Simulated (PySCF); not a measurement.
Isomers C₁₀H₁₁N:

A. `C=CC(=C)Cc1ccccn1`
B. `C1=CCC(n2cccc2)=CC1`
C. `C=C/C=C/C=C\N1C=CC=C1`
D. `c1cn(C(=C=C)C)c(C=C)c1`
E. `Cc1cccc([C@H](C)C#N)c1`
F. SMILES Cc1cc2ccccc2n1C

Spectrum 1. ¹H NMR (300 MHz, computed): δ 8.81 (d, 1H), 7.86 (m, 1H), 7.64 (d, 1H), 7.21 (m, 1H), 6.47 (m, 1H), 6.16 (m, 1H), 5.52 (br s, 1H), 5.40 (m, 1H), 5.30 (br s, 1H), 3.97 (s, 2H). ¹³C{¹H} NMR (computed): δ 167.8 (C), 155.8 (C), 154.6 (CH), 144.4 (CH), 142.2 (CH), 127.9 (CH2), 127.8 (CH), 125.8 (CH), 123.8 (CH2), 48.5 (CH2).

Spectrum 2. ¹H NMR (300 MHz, computed): δ 7.84 (d, 1H), 7.42 (m, 1H), 7.35 (m, 1H), 7.34 (m, 1H), 6.58 (m, 1H), 3.77 (s, 3H), 2.52 (s, 3H). ¹³C{¹H} NMR (computed): δ 140.8 (C), 139.7 (C), 133.6 (C), 125.2 (CH), 125.1 (CH), 124.2 (CH), 111.2 (CH), 106.3 (CH), 29.9 (CH3), 15.4 (CH3).

Spectrum 3. ¹H NMR (300 MHz, computed): δ 6.89 (m, 1H), 6.88 (m, 1H), 6.61 (m, 1H), 6.56 (m, 1H), 5.77 (m, 1H), 5.51 (s, 2H), 5.21 (m, 1H), 2.31 (s, 3H). ¹³C{¹H} NMR (computed): δ 219.6 (C), 136.9 (C), 134.0 (CH), 120.6 (CH), 117.0 (CH), 114.4 (CH), 112.8 (CH2), 110.0 (C), 87.9 (CH2), 22.2 (CH3).

Spectrum 4. ¹H NMR (300 MHz, computed): δ 7.83 (s, 1H), 7.55 (m, 1H), 7.46 (m, 1H), 7.16 (d, 1H), 3.43 (q, 1H), 2.60 (s, 3H), 1.53 (d, 3H). ¹³C{¹H} NMR (computed): δ 146.2 (C), 145.5 (C), 134.6 (CH), 134.0 (CH), 133.8 (CH), 129.5 (CH), 127.6 (C), 33.3 (CH), 27.5 (CH3), 24.2 (CH3).

Spectrum 5. ¹H NMR (300 MHz, computed): δ 7.06 (m, 1H), 6.87 (m, 2H), 6.73 (d, 1H), 6.72 (m, 1H), 6.54 (m, 1H), 6.53 (m, 2H), 5.96 (m, 1H), 5.59 (m, 1H), 5.49 (m, 1H). ¹³C{¹H} NMR (computed): δ 145.7 (CH), 142.9 (CH), 136.5 (CH), 133.2 (CH), 125.4 (CH2), 124.9 (CH), 123.6 (CH), 117.0 (CH).

Spectrum 6. ¹H NMR (300 MHz, computed): δ 6.90 (m, 2H), 6.45 (m, 2H), 6.12 (m, 1H), 6.11 (m, 1H), 5.89 (t, 1H), 3.22 (m, 2H), 3.15 (m, 2H). ¹³C{¹H} NMR (computed): δ 139.0 (C), 131.9 (CH), 130.6 (CH), 119.7 (CH), 115.8 (CH), 112.2 (CH), 31.6 (CH2), 31.2 (CH2).

How the numbers were obtained: NMR shieldings at PBE0/pcSseg-1/GIAO, geometry: GFN2-xTB, in PySCF 2.14.0 with density-fitted response routines (isolated molecule, one averaged value for each set of equivalent atoms, one computed conformer, no relativistic terms).

Scale: ¹H and ¹³C vs TMS (reference shieldings calculated alike). Where no couplings were computed, multiplicities follow the n + 1 count of equivalent neighbours, and m marks all less simple cases (inequivalent or close neighbours, rings, F or P nearby). Shifts are as computed. Against solution values, carbons near 30 ppm lie about +3 ppm off and those near 130 ppm about +5 ppm. Of 1211 compounds with measured shifts, 218 miss one by over three times the rms of a fit or turn the order of signals round; such compounds aren't used in these exercises.

Problem. Which spectrum belongs to which compound?

Solution. 1–A, 2–F, 3–D, 4–E, 5–C, 6–B.

- Spectrum 1 (A): 10 ¹³C signals; δC 155.8 is a fully substituted alkene carbon; δC 154.6 is an aromatic CH next to a ring nitrogen.
- Spectrum 2 (F): 10 ¹³C signals; δC 29.9 is a methyl carbon bonded to N; δC 15.4 is a methyl carbon on an aromatic ring.
- Spectrum 3 (D): 10 ¹³C signals; δC 219.6 is a central carbon of an allene; δC 134.0 is an alkene CH.
- Spectrum 4 (E): 10 ¹³C signals; δC 134.6 is an aromatic CH; δC 134.0 is an aromatic CH.
- Spectrum 5 (C): 8 ¹³C signals; δC 145.7 is an alkene CH; δC 142.9 is an alkene CH.
- Spectrum 6 (B): 8 ¹³C signals; δC 139.0 is a fully substituted alkene carbon; δC 131.9 is an alkene CH.

Time and hardware: 6 timed runs behind this (PBE0/pcSseg-1 NMR shielding; inputs of 22 atoms) took 46 s to 2.2 min of wall time each (median 53 s), on one thread of various Arm Neoverse and Intel Xeon processors (where recorded). Some hosts were shared, so the times are rough.
